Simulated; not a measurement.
Basis-set extrapolation for C₃H₈BNO (`CB[C@@H]1O[C@@H]1N`) (PBE0-D4/def2-TZVP geometry, frozen core). Multiplicity 1, RHF reference.

```
                      def2-TZVPP   def2-QZVPP
                 HF  -272.302938  -272.315320
    MP2 correlation    -1.067989    -1.139778
CCSD(T) correlation    -1.153437      not run
```

Energies in hartree. Use E(X) = E(∞) + A·exp(−7.88·√X) for Hartree–Fock and E(X) = E(∞) + B·X^(−2.97) for correlation, with X = 3 and 4, and add CCSD(T) minus MP2 of the smaller set to the MP2 limit.

What is the CCSD(T) energy at the basis-set limit?

HF limit: -272.315320 + (-0.012382) × 0.13774 = -272.31703. MP2 limit: -1.139778 + (-0.071789) × 0.74074 = -1.19295. Higher-order term: -1.153437 − (-1.067989) = -0.08545. Total: -273.59543 hartree, 3.78 eV below CCSD(T)/def2-TZVPP.

Wall times of runs on this molecule (14 atoms): PBE0-D4/def2-TZVPP single point, 3.9 s; CCSD(T)/def2-TZVPP single point, 17 min. They ran on 4 threads of Arm Neoverse V2. The hosts were shared, so the times are rough. The program was a development build.
